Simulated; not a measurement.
Species: BiI2 (charge 0, doublet). SMILES: [I][Bi][I]
Geometry from a B3LYP-D3(BJ)/def2-TZVP optimisation:
```
Bi
I 1 2.8142
I 1 2.8142 2 101.21
```
Charge 0, spin multiplicity 2.

Wanted: vertical electron affinity to the singlet, in eV. Set-up: open shells spin-unrestricted; dispersion terms only where a functional's name holds one; LANL2DZ with its own core potentials from Na on; spin-orbit terms left out; each state is the SCF solution reached for its charge and spin; def2 sets with scalar-relativistic core potentials past Kr. Ab initio and DFT rows: single points at B3LYP-D3(BJ) geometries.

| species | coefficient | E at B3LYP/LANL2DZ, Eh | E at wB97X-V/def2-TZVPD, Eh |
|---|---|---|---|
| charge -1, singlet | -1 | -28.35472 | -810.16345 |
| charge 0, doublet | +1 | -28.28112 | -810.08628 |

 1 Eh = 27.2114 eV.

Task: Compute it at each level from the table.

Result: 
- B3LYP/LANL2DZ: the sum of coefficient times E is 0.07360 Eh, or 2.003 eV. Result: 2.00 eV.
- wB97X-V/def2-TZVPD: the sum of coefficient times E is 0.07717 Eh, or 2.100 eV. Result: 2.10 eV.
